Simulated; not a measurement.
I III, 51 electrons, occupied as [Kr] 4d10 5s2 5p2.75 6s0.25 (fractional occupations, a model configuration).

Calculated with a radial shooting solver on a logarithmic mesh with Libxc functionals: scalar-relativistic Kohn-Sham, LDA (Slater exchange, Perdew-Wang correlation), spin-unpolarised, spherical densities, finite nucleus; Fermi nuclear charge, rms radius 4.75 fm.

Energy parts (eV):
part                       energy
total                 -193448.478
kinetic                202991.345
electron-nucleus      -467135.413
Hartree                 75443.366
exchange-correlation    -4747.776

Orbitals (lengths in bohr, moments of r in powers of bohr):
orbital  occ.  eigenvalue (eV)   <1/r>
1s          2        -32967.75   56.78
2s          2        -5113.202   13.01
2p          6        -4594.413   12.45
3s          2        -1048.914   4.660
3p          6        -880.7377   4.433
3d         10        -628.0443   4.198
4s          2        -201.8019   1.890
4p          6        -148.9677   1.731
4d         10         -71.8604   1.446
5s          2         -37.2707  0.7022
5p       2.75         -25.5666  0.5903
5d          0         -11.7961  0.3887
6s       0.25         -11.6625  0.2985
6p          0          -8.7531  0.2512

The highest occupied level is 6s at -11.662 eV. The configuration is held as typed, so some empty levels lie below it. The density falls to 0.001 e/bohr^3 at r = 4.07 bohr.

Cost: the run behind this took 0.12 s of wall time on one thread (processor not recorded).
